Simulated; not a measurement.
Reactions of CH8AlFSi2, SMILES `F[SiH]([SiH3])[CH2][AlH2]`.

Computed with an electronic-structure code on PBE0-D4/def2-TZVP structures; ΔE is electronic, products minus reactants. CCSD(T)/CBS is the MP2 limit (def2-TZVPP, def2-QZVPP) plus CCSD(T) − MP2 in def2-TZVPP, frozen cores. This one scheme is used for every species. Double bonds are as drawn, so ΔE can hold a change between cis and trans. For Br, Mg outer-core shells are correlated without core-valence functions, which leaves a few kJ/mol of doubt a bond. Scalar relativity is left out up to krypton. One conformer a species, not always the lowest.

**Question.** Order these by ΔE at CCSD(T)/CBS, lowest first. (Best estimate.)
A. `F[SiH]([SiH3])[CH2][AlH2]` + silanol → `F[SiH]([SiH3])O[SiH3]` + `[CH3][AlH2]`
B. `F[SiH]([SiH3])[CH2][AlH2]` + `BO` → `BO[CH2][AlH2]` + `F[SiH2][SiH3]`
C. `F[SiH]([SiH3])[CH2][AlH2]` + H–F → `F[SiH](F)[SiH3]` + `[CH3][AlH2]`
D. `F[SiH]([SiH3])[CH2][AlH2]` + `[OH][Mg][OH]` → `[OH][Mg][O][SiH3]` + `F[SiH2][CH2][AlH2]`
E. `F[SiH]([SiH3])[CH2][AlH2]` + `CCSS` → `CCSS[SiH3]` + `F[SiH2][CH2][AlH2]`
F. `F[SiH]([SiH3])[CH2][AlH2]` + `C1[SiH2]S1` → `[SiH3]C1[SiH2]S1` + `F[SiH2][CH2][AlH2]`
G. `F[SiH]([SiH3])[CH2][AlH2]` + `CC(=N)Cl` → `C/C(Cl)=N\[SiH3]` + `F[SiH2][CH2][AlH2]`
H. `F[SiH]([SiH3])[CH2][AlH2]` + `C/C=C(\C)Br` → `C/C=[C](\[AlH2])Br` + `CC[SiH](F)[SiH3]`

**Answer.** D (-1.30 eV), C (-1.20 eV), A (-1.02 eV), E (-0.63 eV), G (-0.33 eV), F (-0.15 eV), H (+0.28 eV), B (+1.49 eV).

Largest T1 diagnostic: 0.014, for `BO[CH2][AlH2]`.

Wall times of runs on species here (2 to 14 atoms): PBE0-D4/def2-TZVPP single point (21 runs), 0.15 to 12 s each; MP2/def2-QZVPP single point (17 runs), 4.3 to 70 s each; CCSD(T)/def2-QZVPP single point (4 runs), 0.75 s to 6.2 min each; PBE0-D4/def2-TZVP vibrational analysis (18 runs), 1.2 s to 9.5 min each. They ran on 2 to 4 threads of various AMD EPYC, Arm Neoverse and Intel Xeon processors (where recorded). Some hosts were shared, so the times are rough. The program was a development build.
